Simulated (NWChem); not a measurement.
```json
[
 {"": "A", "SMILES": "F[Si]Br", "formula": "SiBrF, singlet", "geometry optimised at": "PBE0/def2-SVP"},
 {"": "B", "SMILES": "[O]=[Hf]=[O]", "formula": "HfO2", "geometry optimised at": "PBE0/def2-SVP"},
 {"": "C", "SMILES": "Br[Si]Br", "formula": "SiBr2, singlet", "geometry optimised at": "PBE0/def2-SVP"},
 {"": "D", "SMILES": "[SiH]Br", "formula": "SiHBr, singlet", "geometry optimised at": "PBE0/def2-SVP"}
]
```

Task: Rank by vertical ionisation energy (ΔSCF), lowest first, as NWChem gives it at CAM-B3LYP/def2-SVP; def2 core potentials past Kr.

Result: B (8.98 eV), D (9.33 eV), C (9.69 eV), A (10.24 eV)
